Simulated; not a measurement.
Minus the highest occupied eigenvalue as an estimate of the ionisation energy, Ni to Ni19+. The LB94 potential has the -1/r tail that LDA and GGA lack but no energy functional. Method: scalar-relativistic Kohn-Sham, LB94 model potential, spin-polarised, spherical densities, finite nucleus; open shells are filled with parallel spins first; Fermi nuclear charge, rms radius 3.7757 fm; computed with a radial shooting solver on a logarithmic mesh with Libxc functionals.

species,configuration,HOMO,-e(HOMO) (eV),<r> (bohr),"IE, NIST (eV)",kind
Ni,[Ar] 3d8 4s2,4s down,9.560,2.68,7.640,exp.
Ni+,[Ar] 3d9,3d down,20.367,1.04,18.169,exp.
Ni2+,[Ar] 3d8,3d down,36.908,0.959,35.19,exp.
Ni3+,[Ar] 3d7,3d down,56.175,0.894,54.9,semi-emp.
Ni4+,[Ar] 3d6,3d down,77.777,0.843,76.1,semi-emp.
Ni5+,[Ar] 3d5,3d up,106.20,0.788,108,semi-emp.
Ni6+,[Ar] 3d4,3d up,132.55,0.752,132,theory
Ni7+,[Ar] 3d3,3d up,160.72,0.721,162,theory
Ni8+,[Ar] 3d2,3d up,190.61,0.693,193.2,semi-emp.
Ni9+,[Ar] 3d1,3d up,222.14,0.667,224.7,semi-emp.
Ni10+,[Ar],3p,318.09,0.676,320,semi-emp.
Ni11+,[Ne] 3s2 3p5,3p down,350.78,0.663,351.6,semi-emp.
Ni12+,[Ne] 3s2 3p4,3p down,384.30,0.649,384.5,semi-emp.
Ni13+,[Ne] 3s2 3p3,3p up,423.82,0.639,429,semi-emp.
Ni14+,[Ne] 3s2 3p2,3p up,459.36,0.628,463,semi-emp.
Ni15+,[Ne] 3s2 3p1,3p up,495.68,0.616,495,semi-emp.
Ni16+,[Ne] 3s2,3s,572.49,0.615,571.1,semi-emp.
Ni17+,[Ne] 3s1,3s up,611.45,0.607,607.02,semi-emp.
Ni18+,[Ne],2p,1530.5,0.211,1540.1,exp.
Ni19+,[He] 2s2 2p5,2p down,1635.2,0.207,1646,semi-emp.

Reference values: NIST Atomic Spectra Database (exp. = measured, semi-emp. = semi-empirical, theory = theoretical value adopted there). Open shells are spherical and high-spin; term and fine-structure splittings are not resolved.

Timing: 20 timed runs behind this needed 0.09 to 5.3 s of wall time each (median 0.15 s), on one thread (processor not recorded).
